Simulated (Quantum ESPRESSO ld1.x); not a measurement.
The run below uses ld1.x (Quantum ESPRESSO 7.5).

```
 &input
    zed=45.0,
    iswitch=1,
    rel=1,
    lsd=1,
    dft='PZ',
    config='[Kr] 4d4',
    verbosity='high',
    prefix='ld1',
    max_out_wfc=37,
    file_charge='ld1.rho',
 /
```

Command: `OMP_NUM_THREADS=1 ld1.x < ld1.in > ld1.out`

Output (excerpt):

```
     Program LD1 v.7.5 starts

     --------------------------- All-electron run ----------------------------

     scalar relativistic calculation

     atomic number is 45.00
     dft =PZ   lsd =1 sic =0 latt =0  beta=0.20 tr2=1.0E-14
     Exchange-correlation= PZ
                           (   1   1   0   0   0   0   0)
     mesh =2053 r(mesh) = 100.41760 a.u. xmin = -8.00 dx = 0.00800
     1 Ry =  13.60569312 eV, c = 137.03599908

     n l     nl                  e(Ry)          e(Ha)          e(eV)
     1 0     1S 1( 1.00)   -1696.544516412    -848.272258206 -23082.6640598
     2 0     2S 1( 1.00)    -250.720711069    -125.360355535  -3411.2290544
     2 1     2P 1( 3.00)    -225.409452709    -112.704726355  -3066.8518406
     3 0     3S 1( 1.00)     -49.193595915     -24.596797957   -669.3129696
     3 1     3P 1( 3.00)     -40.877158152     -20.438579076   -556.1620696
     4 0     4S 1( 1.00)     -11.327786897      -5.663893448   -154.1223923
     4 1     4P 1( 3.00)      -8.899475570      -4.449737785   -121.0835336
     3 2     3D 1( 5.00)     -27.550393794     -13.775196897   -374.8422034
     4 2     4D 1( 4.00)      -5.318933737      -2.659466869    -72.3677802
     1 0     1S 2( 1.00)   -1696.543614247    -848.271807123 -23082.6517852
     2 0     2S 2( 1.00)    -250.660678716    -125.330339358  -3410.4122726
     2 1     2P 2( 3.00)    -225.362175677    -112.681087838  -3066.2086038
     3 0     3S 2( 1.00)     -49.151436408     -24.575718204   -668.7393603
     3 1     3P 2( 3.00)     -40.831295876     -20.415647938   -555.5380815
     4 0     4S 2( 1.00)     -11.082931224      -5.541465612   -150.7909611
     4 1     4P 2( 3.00)      -8.647851752      -4.323925876   -117.6600171
     3 2     3D 2( 5.00)     -27.489379017     -13.744689508   -374.0120550
     4 2     4D 2( 0.00)      -5.069409524      -2.534704762    -68.9728303

     final scf error:  8.9E-15 reached in  29 iterations

     Etot =   -9546.734204 Ry,   -4773.367102 Ha, -129889.935911 eV
     Total magnetization:    4.00 Bohr mag.

     Ekin =    9885.360025 Ry,    4942.680013 Ha,  134497.174914 eV
     Encl =  -22839.787169 Ry,  -11419.893584 Ha, -310751.135210 eV
     Eh   =    3670.746537 Ry,    1835.373268 Ha,   49943.050910 eV
     Exc  =    -263.053598 Ry,    -131.526799 Ha,   -3579.026526 eV
```

Run on one thread of a shared host, so times are rough (Intel(R) Xeon(R) Processor @ 2.60GHz): 0.67 s of CPU time, 0.74 s wall, 29 iterations on 2053 mesh points.
